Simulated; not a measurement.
Program: an electronic-structure code. Geometries: PBE0-D4/def2-TZVP. ΔE: electronic, gas phase. CCSD(T)/CBS adds triple-zeta CCSD(T) − MP2 to the extrapolated MP2 energy (def2 sets, frozen cores). This one scheme is used for every species. Functionals use def2-TZVPP. One conformer a species, not always the lowest.

Reaction (formal exchange of groups at the Si–H bond): `BS[SiH3]` + `CBF` → `BS[SiH2]BC` + H–F

Q: Is it downhill or uphill in electronic energy at CCSD(T)/CBS, and by how much? (An estimate is asked.)

A: The calculation gave: Uphill: ΔE = +39.0 kcal/mol.

Q: What do these levels give: r2SCAN-D4, ωB97X-V, r2SCAN, HF/def2-TZVPP, CCSD/def2-TZVPP, CCSD/CBS(def2)? (Best estimate.)

A: The calculation gave: r2SCAN-D4 40.6, ωB97X-V 41.3, r2SCAN 41.2, HF/def2-TZVPP 47.8, CCSD/def2-TZVPP 41.2, CCSD/CBS(def2) 39.9 kcal/mol.

Largest T1 diagnostic among the species: 0.014.

The D4 term adds −2.9 kcal/mol with B3LYP and −1.7 kcal/mol with PBE0; it sums over pairs of atoms, weighted by their polarisabilities, and B3LYP, whose exchange is more repulsive, gets the larger term. In def2-TZVPP, CCSD(T) changes the Hartree–Fock value by −7.6 kcal/mol (the triples alone add −0.9 kcal/mol) and MP2 changes it by −7.4 kcal/mol.

B3LYP here is the variant with VWN-RPA as its local correlation; programs differ in this.

Wall-clock times of runs on species here (2 to 13 atoms): PBE0-D4/def2-TZVPP single point (4 runs), 0.15 to 6.5 s each on 2 to 4 threads; PBE0-D4/def2-TZVP vibrational analysis (3 runs), 1.2 to 72 s each on 2 threads. They ran on various AMD EPYC and Arm Neoverse processors (where recorded). Some hosts were shared, and the program was a development build.
